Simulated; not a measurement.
`Cl[SiH2]C1=CS1` + H₂O → `OC1=CS1` + `[SiH3]Cl` at 400 K and 1 bar (formal hydrolysis of a C–Si bond).

Gas-phase electronic energies from the program, PBE0-D4/def2-TZVP geometries. CCSD(T)/CBS adds triple-zeta CCSD(T) − MP2 to the extrapolated MP2 energy (def2 sets, frozen cores). This one scheme is used for every species. One conformer a species, not always the lowest.

```
         species  CCSD(T)/CBS energy (Eh)  H − E (kJ/mol)  S (J/(mol·K))
`Cl[SiH2]C1=CS1`              -1224.50233           135.4          385.6
             H₂O                -76.37941            69.8          198.6
       `OC1=CS1`               -550.14085           113.1          307.9
      `[SiH3]Cl`               -750.69636            85.8          267.3
```

H − E and S are ideal-gas, rigid-rotor, harmonic terms from PBE0-D4/def2-TZVP, for one conformer and one mirror image of each species. 1 Eh = 2625.50 kJ/mol, R = 8.31446 J/(mol·K).

Question: By hand: ΔE, ΔH, ΔS and ΔG.

Answer: ΔE = (-550.14085) + (-750.69636) − (-1224.50233) − (-76.37941) = 0.04453 Eh = 116.9 kJ/mol. Δ(H − E) = 113.1 + 85.8 − 135.4 − 69.8 = -6.3, so ΔH = 110.6 kJ/mol. ΔS = 307.9 + 267.3 − 385.6 − 198.6 = -9.0 J/(mol·K). ΔG = 110.6 − 400 × (-9.0)/1000 = 114.2 kJ/mol.

Question: By hand: the equilibrium constant, and the temperature at which ΔG would vanish if ΔH and ΔS stayed fixed.

Answer: log₁₀ K = −ΔG/(RT ln 10) = -14.9. ΔH and −TΔS have one sign here, so there is no such temperature.

The number of gas molecules stays the same, so ΔS is small and ΔH decides. A doubt of 5 kJ/mol in ΔE shifts log₁₀ K by 0.7 here. Other conformers and mirror images would add mixing entropy, several J/(mol·K) or more a flexible species. Modes under 60 cm⁻¹, often nearly free rotors, make the harmonic entropy too high. These are equilibria of isolated gas molecules and say nothing of rates. Largest T1 diagnostic: 0.013 (customary marks: 0.02 for closed shells, 0.045 for open ones).

ΔS is within the doubt of such terms, so its sign, and with it that verdict, could turn.

Wall times of runs on species here (3 to 8 atoms): PBE0-D4/def2-TZVP relaxation (4 runs), 0.8 to 69 s each; PBE0-D4/def2-TZVP vibrational analysis (4 runs), 0.8 s to 3.8 min each. They ran on 2 threads of Arm Neoverse V1 (where recorded). Some hosts were shared, so the times are rough. The program was a development build.
